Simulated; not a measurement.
Pd10+, 36 electrons, occupied as [Ar] 3d9 4s2 4p6 4d1 (not the ground configuration).

Method: scalar-relativistic Kohn-Sham, BLYP, spin-polarised, spherical densities, finite nucleus; open shells are filled with parallel spins first (spin-orbit coupling, left out, can overturn this in heavy ions); Fermi nuclear charge, rms radius 4.5318 fm; computed with a radial shooting solver on a logarithmic mesh with Libxc functionals.

Energy parts (eV):
| part | energy |
|---|---|
| total | -136174.364 |
| kinetic | 141308.679 |
| electron-nucleus | -321076.760 |
| Hartree | 47300.807 |
| exchange-correlation | -3707.091 |

Orbitals (lengths in bohr, moments of r in powers of bohr; r(90%) holds 90 % of the orbital's charge):
| orbital | occ. | eigenvalue (eV) | r(90%) |
|---|---|---|---|
| 1s up | 1 | -24404.80 | 0.0571 |
| 1s down | 1 | -24404.78 | 0.0571 |
| 2s up | 1 | -3768.523 | 0.214 |
| 2s down | 1 | -3766.254 | 0.214 |
| 2p up | 3 | -3403.749 | 0.196 |
| 2p down | 3 | -3402.028 | 0.196 |
| 3s up | 1 | -858.8676 | 0.552 |
| 3s down | 1 | -856.3386 | 0.553 |
| 3p up | 3 | -739.1210 | 0.562 |
| 3p down | 3 | -736.5453 | 0.562 |
| 3d up | 5 | -551.2635 | 0.552 |
| 3d down | 4 | -548.2372 | 0.553 |
| 4s up | 1 | -273.9538 | 1.24 |
| 4s down | 1 | -272.1659 | 1.24 |
| 4p up | 3 | -235.6824 | 1.32 |
| 4p down | 3 | -233.9065 | 1.33 |
| 4d up | 1 | -177.4413 | 1.49 |
| 4d down | 0 | -175.7109 | 1.50 |

The highest occupied level is 4d up at -177.44 eV. The density falls to 0.001 e/bohr^3 at r = 2.19 bohr.

Time and hardware: the run behind this took 0.16 s of wall time on one thread (processor not recorded).
